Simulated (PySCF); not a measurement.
In(OH)3(OH2) (H5InO4), SMILES O.[OH][In]([OH])[OH] (of its parts, which are bonded in the computed structure), neutral, multiplicity 1.

The structure is a stationary point at PBE-D3(BJ)/def2-SVP. The structure was generated by enumeration; whether it is a known compound was not checked. The def2 effective core potentials stand for the cores of In; spin–orbit coupling is left out. The values are those of a single conformer.

All values below come from M06-2X/def2-TZVP (PySCF).

The molecule is in vacuum.

```json
{
  "total_energy": "-494.06120 hartree",
  "highest_occupied_level": "-10.25 eV",
  "lowest_empty_level": "-0.99 eV",
  "orbital_gap": "9.25 eV",
  "dipole_moment": "1.37 D",
  "quadrupole, principal values (traceless, Buckingham form, about the centre of nuclear charge)": "-4.45, -2.26, 6.71 D·Å",
  "mean_static_polarisability": "50.1 bohr³ (7.42 Å³)",
  "polarisability_principal_values": "43.3, 51.7, 55.2 bohr³"
}
```
